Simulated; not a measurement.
Reactions of `C[O][Cd][NH2]`.

Computed with an electronic-structure code on PBE0-D4/def2-TZVP structures; ΔE is electronic, products minus reactants. CBS: MP2 limit from def2 TZ/QZ plus the TZ coupled-cluster correction, frozen cores. Functionals use def2-TZVPP. Elements past krypton have def2 core potentials. For Cd, I, In, Mg, Sn outer-core shells are correlated without core-valence functions, which leaves a few kJ/mol of doubt a bond. One conformer a species, not always the lowest.

| reaction | CCSD/CBS(def2) (kcal/mol) | MP2/CBS(def2) (kcal/mol) | B2PLYP (kcal/mol) | r2SCAN-D4 (kcal/mol) | CCSD(T)/CBS(def2) (kcal/mol) |
| --- | --- | --- | --- | --- | --- |
| `C[O][Cd][NH2]` + `C[SiH](F)[SiH3]` → `[CH3][Cd][NH2]` + `CO[SiH](F)[SiH3]` | -22.1 | -23.7 | -21.9 | -20.1 | -21.9 |
| `C[O][Cd][NH2]` + `C[S][In]([Cl])[Cl]` → `C[S][Cd][NH2]` + `C[O][In]([Cl])[Cl]` | -3.3 | -3.4 | -2.2 | -1.6 | -3.2 |
| `C[O][Cd][NH2]` + `[NH2][SnH]([F])[Cl]` → `[NH2][Cd][NH2]` + `C[O][SnH]([F])[Cl]` | -3.0 | -4.3 | -2.4 | -2.3 | -3.4 |
| `C[O][Cd][NH2]` + `CC[SiH]` → `C[CH2][Cd][NH2]` + `CO[SiH]` | -29.4 | -32.1 | -30.8 | -29.3 | -29.8 |
| `C[O][Cd][NH2]` + `C[O][Al]([F])[Cl]` → `[NH2][Cd][Cl]` + `C[O][Al]([F])[O]C` | -23.1 | -21.6 | -21.5 | -20.4 | -21.9 |
| `C[O][Cd][NH2]` + `CCNC` → `CCN(C)C` + `[NH2][Cd][OH]` | -11.2 | -13.6 | -9.5 | -10.1 | -11.8 |
| `C[O][Cd][NH2]` + `C=C(N)O` → `C=C(N)OC` + `[NH2][Cd][OH]` | -6.1 | -7.2 | -5.2 | -5.1 | -6.4 |
| `C[O][Cd][NH2]` + `[OH][Mg][OH]` → `C[O][Cd][OH]` + `[NH2][Mg][OH]` | 11.9 | 13.1 | 11.6 | 11.4 | 11.9 |
| `C[O][Cd][NH2]` + `[SiH3]OCI` → `[NH2][Cd][O][SiH3]` + `COCI` | -13.9 | -14.2 | -13.8 | -13.6 | -13.8 |
| `C[O][Cd][NH2]` + `CCCCC(C)C` → `C[CH](C)[Cd][NH2]` + `CCCCOC` | 17.2 | 16.2 | 15.5 | 16.0 | 16.8 |

Largest T1 diagnostic: 0.017, for `C[O][Cd][OH]`.

Wall-clock times of runs on species here (5 to 23 atoms): PBE0-D4/def2-TZVPP single point (30 runs), 0.6 to 15 s each on 2 to 4 threads, plus one NVIDIA H100 GPU for 2 of the runs; CCSD(T)/def2-TZVPP single point (30 runs), 3.5 s to 4.1 min each on 2 to 4 threads, plus one NVIDIA H100 GPU for 6 of the runs. They ran on various AMD EPYC, Arm Neoverse and Intel Xeon processors (where recorded). Some hosts and some GPUs were shared with other jobs. The program was a development build.
